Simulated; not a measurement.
Geometry optimisation, DFT PBE, scalar-relativistic, plane waves, PAW.

input.yaml

```yaml
crystal:
  lattice:
    - [7.67918, 0.0, 0.0]
    - [0.0, 7.67918, 0.0]
    - [0.0, 0.0, 19.2555]
  atoms:
    - { symbol: H, position: [0.409392, 0.0, 0.0519332] }
    - { symbol: H, position: [0.090608, 0.0, 0.0519332] }
    - { symbol: H, position: [0.909392, 0.0, 0.0519332] }
    - { symbol: H, position: [0.590608, 0.0, 0.0519332] }
    - { symbol: H, position: [0.409392, 0.5, 0.0519332] }
    - { symbol: H, position: [0.090608, 0.5, 0.0519332] }
    - { symbol: H, position: [0.909392, 0.5, 0.0519332] }
    - { symbol: H, position: [0.590608, 0.5, 0.0519332] }
    - { symbol: Si, position: [0.25, 0.0, 0.0968814] }
    - { symbol: Si, position: [0.75, 0.0, 0.0968814] }
    - { symbol: Si, position: [0.25, 0.5, 0.0968814] }
    - { symbol: Si, position: [0.75, 0.5, 0.0968814] }
    - { symbol: Si, position: [0.25, 0.25, 0.1673807] }
    - { symbol: Si, position: [0.75, 0.25, 0.1673807] }
    - { symbol: Si, position: [0.25, 0.75, 0.1673807] }
    - { symbol: Si, position: [0.75, 0.75, 0.1673807] }
    - { symbol: Si, position: [0.0, 0.25, 0.2378801] }
    - { symbol: Si, position: [0.5, 0.25, 0.2378801] }
    - { symbol: Si, position: [0.0, 0.75, 0.2378801] }
    - { symbol: Si, position: [0.5, 0.75, 0.2378801] }
    - { symbol: Si, position: [0.0, 0.0, 0.3083794] }
    - { symbol: Si, position: [0.5, 0.0, 0.3083794] }
    - { symbol: Si, position: [0.0, 0.5, 0.3083794] }
    - { symbol: Si, position: [0.5, 0.5, 0.3083794] }
    - { symbol: Si, position: [0.25, 0.0969069, 0.3768014] }
    - { symbol: Si, position: [0.75, 0.0969069, 0.3768014] }
    - { symbol: Si, position: [0.25, 0.4030931, 0.3581055] }
    - { symbol: Si, position: [0.75, 0.4030931, 0.3581055] }
    - { symbol: In, position: [0.4956837, 0.2513898, 0.4463919], spin: 1.0 }
magnetization:
  spin_polarized: true
basis:
  ecutwfc: 420.0
kpoints:
  mp_grid: { grid: [2, 2, 1] }
hamiltonian:
  xc: pbe
  pseudopotentials: { kind: paw, paw: { folder: soft_1 } }
scf:
  occupations: { method: gaussian, width: 0.02 }
  lower_state_search: "off"
relax:
  f_tol: 0.03
  max_steps: 60
  adjacent_minimum: "off"
  constraints: [{ sites: [0, 1, 2, 3, 4, 5, 6, 7, 8, 9, 10, 11] }]
```

Command:

```bash
$ dft run input.yaml --threads 4 --pin off --max-ram 10240MiB --backend cpu --events-out ev --progress --plain --runs-dir out
```

Question: Where does it end, and by what steps?

Answer: The forces met the threshold. Limits of this set-up: thin slab, slab without dipole correction. After 9 steps the energy has fallen by 0.842 eV; In29 moved furthest, 0.57 Å.

```json
{"step": "0", "energy less start (eV)": "0.0000", "largest force component (eV/Å)": "1.710", "accepted": "yes"}
{"step": "1", "energy less start (eV)": "-0.5715", "largest force component (eV/Å)": "0.742", "accepted": "yes"}
{"step": "2", "energy less start (eV)": "-0.7975", "largest force component (eV/Å)": "0.183", "accepted": "yes"}
{"step": "3", "energy less start (eV)": "-0.8169", "largest force component (eV/Å)": "0.055", "accepted": "yes"}
{"step": "4", "energy less start (eV)": "-0.8296", "largest force component (eV/Å)": "0.142", "accepted": "yes"}
{"step": "5", "energy less start (eV)": "-0.8372", "largest force component (eV/Å)": "0.089", "accepted": "yes"}
{"step": "6", "energy less start (eV)": "-0.8362", "largest force component (eV/Å)": "0.089", "accepted": "no"}
{"step": "7", "energy less start (eV)": "-0.8414", "largest force component (eV/Å)": "0.042", "accepted": "yes"}
{"step": "8", "energy less start (eV)": "-0.8420", "largest force component (eV/Å)": "0.035", "accepted": "yes"}
{"step": "9", "energy less start (eV)": "-0.8424", "largest force component (eV/Å)": "0.022", "accepted": "yes"}
```

```xyz
29
Lattice="7.6792 0.0000 0.0000 0.0000 7.6792 0.0000 0.0000 0.0000 19.2555" Properties=species:S:1:pos:R:3
H 3.144 0.000 1.000
H 0.696 0.000 1.000
H 6.983 0.000 1.000
H 4.535 0.000 1.000
H 3.144 3.840 1.000
H 0.696 3.840 1.000
H 6.983 3.840 1.000
H 4.535 3.840 1.000
Si 1.920 0.000 1.865
Si 5.759 0.000 1.865
Si 1.920 3.840 1.865
Si 5.759 3.840 1.865
Si 1.908 1.921 3.176
Si 5.772 1.921 3.175
Si 1.905 5.759 3.270
Si 5.773 5.759 3.270
Si 0.000 1.852 4.536
Si 3.840 1.868 4.483
Si 0.000 5.802 4.717
Si 3.839 5.809 4.639
Si 0.000 0.079 6.075
Si 3.839 0.078 5.965
Si -0.001 3.779 5.979
Si 3.838 3.814 5.921
Si 1.969 0.498 7.381
Si 5.710 0.498 7.379
Si 1.944 2.851 6.859
Si 5.734 2.851 6.857
In 3.839 2.013 9.158
```

Whether the end is a true minimum wasn't checked by a vibrational analysis.

The run took 2.6 min on 4 threads of Arm Neoverse V1 (shared host), peak memory 2.4 GiB.
